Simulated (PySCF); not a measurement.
Predicted microwave data (PBE0-D3(BJ)/def2-SVP geometry optimisation, gas phase in PySCF 2.14.0) for one isomer of C2H6O2Si:

| Item | Value |
| --- | --- |
| Rotational constants | A = 7648, B = 2300, C = 2066 MHz |
| Dipole components | \|μa\| = 0.46 D, \|μb\| = 1.41 D, \|μc\| = 0.50 D |
| Inertial defect | -41.21 u·Å² |
| κ | -0.92 |

Question: Which candidate fits, each taken in the one conformer that was computed?
A. `[CH3:1][O:2][SiH2:3][CH:4]=[O:5]` with C1–O2–Si3–C4 178°, O2–Si3–C4–O5 -178°
B. `[O:1]=[CH:2][CH2:3][O:4][SiH3:5]` with O1–C2–C3–O4 180°, C2–C3–O4–Si5 -178°
C. `[CH2:1]=[CH:2][SiH:3]([OH:4])[OH:5]` with C1–C2–Si3–O4 0°, C2–Si3–O4–H -90°, C2–Si3–O5–H -178°
D. `[CH3:1][C:2](=[O:3])[O:4][SiH3:5]` with C1–C2–O4–Si5 180°
E. `[CH3:1][SiH2:2][O:3][CH:4]=[O:5]` with C1–Si2–O3–C4 179°, Si2–O3–C4–O5 0°
F. `[O:1]=[C:2]([OH:3])[CH2:4][SiH3:5]` with O1–C2–O3–H 0°, O1–C2–C4–Si5 -87°

Answer: F. It is O=C(O)C[SiH3], a near-prolate asymmetric top, point group C1. The candidates at the same level (rigid rotor, commonest isotopes):

```json
{"SMILES": "C=C[SiH](O)O", "A (MHz)": "5976", "B (MHz)": "3092", "C (MHz)": "2338", "μa (D)": "0.16", "μb (D)": "1.20", "μc (D)": "1.31", "Δ (u·Å²)": "-31.80", "point group": "C1", "rotor": "asymmetric top"}
{"SMILES": "C[SiH2]OC=O", "A (MHz)": "12733", "B (MHz)": "2204", "C (MHz)": "1946", "μa (D)": "2.12", "μb (D)": "1.24", "μc (D)": "0.01", "Δ (u·Å²)": "-9.27", "point group": "–", "rotor": "near-prolate asymmetric top"}
{"SMILES": "CC(=O)O[SiH3]", "A (MHz)": "9986", "B (MHz)": "2559", "C (MHz)": "2116", "μa (D)": "0.32", "μb (D)": "1.59", "μc (D)": "0.00", "Δ (u·Å²)": "-9.27", "point group": "Cs", "rotor": "asymmetric top"}
{"SMILES": "O=C(O)C[SiH3]", "A (MHz)": "7648", "B (MHz)": "2300", "C (MHz)": "2066", "μa (D)": "0.46", "μb (D)": "1.41", "μc (D)": "0.50", "Δ (u·Å²)": "-41.21", "point group": "C1", "rotor": "near-prolate asymmetric top"}
{"SMILES": "O=CCO[SiH3]", "A (MHz)": "25919", "B (MHz)": "1482", "C (MHz)": "1439", "μa (D)": "2.34", "μb (D)": "0.37", "μc (D)": "0.01", "Δ (u·Å²)": "-9.16", "point group": "–", "rotor": "–"}
{"SMILES": "CO[SiH2]C=O", "A (MHz)": "17219", "B (MHz)": "1754", "C (MHz)": "1640", "μa (D)": "2.96", "μb (D)": "0.02", "μc (D)": "0.02", "Δ (u·Å²)": "-9.26", "point group": "near Cs", "rotor": "near-prolate asymmetric top"}
```

`CO[SiH2]C=O` has A 125 % too high; `C=C[SiH](O)O` has B 34 % too high; `C[SiH2]OC=O` has A 66 % too high; `O=CCO[SiH3]` has A 239 % too high; `CC(=O)O[SiH3]` has A 31 % too high. No structure here is proved a minimum.

Run times: 6 timed runs behind this (PBE0-D3(BJ)/def2-SVP geometry optimisation; inputs of 11 atoms) took 21 to 62 s of wall time each (median 29 s), on one thread of Intel Xeon Platinum 8488C (where recorded). Some hosts were shared with other jobs.
